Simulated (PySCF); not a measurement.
From one molecule to another.

First species: C6H14OSi2.
SMILES: `CC#C[SiH2][C@@H]([SiH3])CCO`

Second species: C3H3N.
SMILES with atom numbers: `[C-:1]#[N+:2][CH:3]=[CH2:4]` (hydrogens: H5 on C3; H6, H7 on C4)

Levels: PBE0/pcSseg-1 for dipole moment, HOMO energy, LUMO energy and HOMO–LUMO gap; GFN2-xTB for rotational constant A and rotational constant C. Geometries: GFN2-xTB. Each species is one conformer at its optimised geometry, gas phase, non-relativistic unless stated; the electronic structure was computed with PySCF and density fitting.

The conformers computed, where there is a choice (atom-mapped SMILES and torsion angles):
- `[CH3:1][C:2]#[C:3][SiH2:4][C@@H:5]([SiH3:6])[CH2:7][CH2:8][OH:9]`: C3–Si4–C5–Si6 160°, Si4–C5–C7–C8 64°, C5–C7–C8–O9 -86°, H–O9–C8–C7 74°

```json
{"property": "dipole moment", "column X": "2.30 D", "column Y": "3.39 D"}
{"property": "HOMO energy", "column X": "-7.38 eV", "column Y": "-8.17 eV"}
{"property": "LUMO energy", "column X": "-0.04 eV", "column Y": "-1.33 eV"}
{"property": "HOMO–LUMO gap", "column X": "7.34 eV", "column Y": "6.84 eV"}
{"property": "rotational constant A", "column X": "1.662 GHz", "column Y": "51.492 GHz"}
{"property": "rotational constant C", "column X": "0.507 GHz", "column Y": "4.989 GHz"}
```

Question: Which column belongs to which species?

Answer: Column X is the first species and column Y the second. The first has 23 atoms and 86 electrons, the second 7 and 28.

Question: How does each property change from the first species to the second?

Answer: dipole moment +1.09 D; HOMO energy -0.79 eV; LUMO energy -1.29 eV; HOMO–LUMO gap -0.50 eV; rotational constant A +49.830 GHz; rotational constant C +4.482 GHz.

On the first: The dipole equals about 7.7 × 10⁻³⁰ C·m (1 D = 3.33564 × 10⁻³⁰ C·m).

On the second: In atomic units the dipole is 1.33 e·bohr (1 au = 2.5417 D). A dipole of 3.39 D is allowed in Cs, and pure rotational transitions are dipole-allowed.

Time and hardware: of two timed runs behind this (PBE0/pcSseg-1 NMR shielding; inputs of 7 to 23 atoms), the shorter took 3.4 s of wall time and the longer 2 min, on one thread of Arm Neoverse N1 (where recorded). Some hosts were shared with other jobs.
